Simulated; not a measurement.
Cl$_{3}$Ga, singlet, at a GFN2-xTB geometry (such geometries of metal compounds can be far from the true shape).

Input for the program:
Input:
```yaml
crystal:
  periodic: [false, false, false]
  atoms:
    - {symbol: Ga, position_ang: [0.00000000, 0.00000000, -0.00000000]}
    - {symbol: Cl, position_ang: [-1.75999983, -1.10581726, -0.20820478]}
    - {symbol: Cl, position_ang: [0.10032532, 1.95214694, -0.73677512]}
    - {symbol: Cl, position_ang: [1.65967451, -0.84632969, 0.94497990]}
basis:
  gaussian:
    orbitals: def2-SVP
hamiltonian:
  xc: pbe0
accuracy: high
```

**Question.** What total energy does PBE0/def2-SVP give?

**Answer.** -3304.2373 Eh

**Question.** Give the number of basis functions at the level PBE0/def2-SVP.

**Answer.** 86
